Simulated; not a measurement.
Mulliken charges of `OC(Cl)I` from B3LYP/def2-TZVPP (PBE0-D4/def2-TZVP geometry).

```
atom   x (Å)   y (Å)   z (Å)  charge (e)
  O1   0.220   1.061  -0.479      -0.248
  C2  -0.286  -0.023   0.145       0.044
 Cl3   0.505  -0.358   1.704      -0.107
  I4  -0.215  -1.815  -1.099      -0.072
  H5   1.159   0.930  -0.656       0.207
  H6  -1.341   0.142   0.339       0.177
```

Q: By hand: the dipole of these point charges (1 e Å = 4.8032 D).

A: Σ q r = (-0.103, 0.122, -0.054) e Å, of length 0.169 e Å = 0.81 D.

Q: How does the dipole of the full density compare? (Estimate.)

A: The calculation gave: (0.079, 0.133, -0.057) e Å, 0.79 D; the point charges give 1.03 times that, at 66° from its direction.

Point charges leave out the atoms' own dipoles, such as those of lone pairs, and Mulliken's split depends on the basis, so the two needn't agree.

B3LYP here is the variant with VWN-RPA as its local correlation; programs differ in this.

Wall-clock times of runs on this molecule (6 atoms): PBE0-D4/def2-TZVPP single point, 3.7 s; PBE0-D4/def2-TZVP relaxation, 36 s; PBE0-D4/def2-TZVP vibrational analysis, 2 min. They ran on 2 threads of Arm Neoverse V1. The hosts were shared with other jobs. The program was a development build.
